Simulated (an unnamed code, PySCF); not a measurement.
B(F)(Cl)2(NH3) (BCl2FH3N), SMILES FB(Cl)Cl.N (of its parts, which are bonded in the computed structure), neutral, multiplicity 1. Atoms are numbered in the order given.

```xyz
8

B      0.3104    -0.0405     0.0383
F      1.5742     0.0631     0.5355
Cl    -0.8735    -0.8687     1.1871
Cl    -0.3220     1.5224    -0.7131
N      0.4343    -1.0784    -1.2317
H     -0.4825    -1.2100    -1.6667
H      0.7772    -1.9892    -0.9103
H      1.0780    -0.7005    -1.9341
```

Geometry optimised at B3LYP-D3(BJ)/def2-SVP. The structure was generated by enumeration; whether it is a known compound was not checked.

Two levels are set side by side: PBE-D3(BJ)/def2-SVP (unnamed code) and B3LYP-D3(BJ)/def2-SVP (unnamed code). Each level has its own optimised geometry; the coordinates shown are those of the second. Frequencies come from the Hessian of PySCF at each geometry. Differences are taken from unrounded values.

| quantity | B3LYP-D3(BJ) |
|---|---|
| mean bond length (Å) | 1.396 |
| bond B1–F2 (Å) | 1.362 |
| bond B1–Cl3 (Å) | 1.846 |
| bond B1–Cl4 (Å) | 1.846 |
| bond B1–N5 (Å) | 1.645 |
| bond N5–H6 (Å) | 1.023 |
| bond N5–H7 (Å) | 1.025 |
| bond N5–H8 (Å) | 1.025 |
| highest harmonic wavenumber (cm⁻¹) | 3564 |
| mean harmonic wavenumber (cm⁻¹) | 1203 |
| zero-point energy (kcal/mol) | 30.96 |

What does PBE-D3(BJ) give, and how far is it from B3LYP-D3(BJ)? (An estimate is asked for; the answer gives what the named calculation found.)


| quantity | PBE-D3(BJ) | PBE-D3(BJ) minus B3LYP-D3(BJ) |
|---|---|---|
| mean bond length (Å) | 1.402 | 0.006 |
| bond B1–F2 (Å) | 1.370 | 0.008 |
| bond B1–Cl3 (Å) | 1.847 | 0.001 |
| bond B1–Cl4 (Å) | 1.847 | 0.001 |
| bond B1–N5 (Å) | 1.652 | 0.007 |
| bond N5–H6 (Å) | 1.030 | 0.007 |
| bond N5–H7 (Å) | 1.032 | 0.007 |
| bond N5–H8 (Å) | 1.032 | 0.007 |
| highest harmonic wavenumber (cm⁻¹) | 3492 | -72 |
| mean harmonic wavenumber (cm⁻¹) | 1171 | -33 |
| zero-point energy (kcal/mol) | 30.12 | -0.84 |

Exact exchange shortens and stiffens bonds; PBE has none. Differences between two approximate levels are no errors against the true value.
